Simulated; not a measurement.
**Ligand exchange: C3H7I + NaNH2 → C3H9N + NaI**

Species: C3H7I (2-iodopropane) `CC(C)I`, singlet; NaNH2 `[NH2][Na]`, singlet; C3H9N (isopropylamine) `CC(C)N`, singlet; NaI (Sodium Iodide), singlet. The partners trade I for NH2: C–I and Na–NH2 bonds give way to C–NH2 and Na–I.

Shapes, held fixed at every level: PBE0-D4/def2-TZVP. Flexible molecules stand in one conformer, not always the lowest. Programs: an electronic-structure code. The zero-point and thermal change to 298 K, harmonic and unscaled (PBE0-D4/def2-TZVP), is +12.2 kJ/mol.

| level | kind | ΔH(298 K) (kJ/mol) | less CCSD(T)/def2-TZVPP |
| --- | --- | --- | --- |
| PBE-D4/def2-TZVPP | GGA | -200.5 | +11.6 |
| B3LYP-D4/def2-TZVPP | global hybrid | -209.9 | +2.2 |
| BHLYP-D4/def2-TZVPP | global hybrid | -233.6 | -21.5 |
| PBE0-D4/def2-TZVPP | global hybrid | -223.0 | -10.9 |
| r2SCAN0-D4/def2-TZVPP | global hybrid | -232.6 | -20.5 |
| wB97X-V/def2-TZVPP | range-separated hybrid | -225.5 | -13.4 |
| CCSD(T)/def2-SVP | coupled cluster or CI | -251.5 | -39.4 |
| CCSD(T)/def2-TZVPP | coupled cluster or CI | -212.1 | 0.0 |

The highest level, CCSD(T)/def2-TZVPP, gives ΔH(298 K) = -212.1 kJ/mol; the levels span -251.5 to -200.5. The column of differences is taken from that level and isn't an error. No measured value is set beside it here. For atoms past krypton def2 sets carry core potentials with scalar relativity. Correlated rows may include outer-core shells of I, Na, which these sets cover unevenly.

Cost: 36 timed runs behind this (inputs of 2 to 13 atoms) took 0.25 s to 2.6 min of wall time each (median 2.2 s), on 2 to 4 threads of AMD EPYC 7R13 or Arm Neoverse V2 (where recorded). Among them: PBE-D4/def2-TZVPP single point (4 runs), 0.55 to 2.1 s each; PBE0-D4/def2-TZVP vibrational analysis (4 runs), 8.5 s to 2 min each. Each time covers all that its run computed. Some hosts were shared with other jobs. The program was a development build.
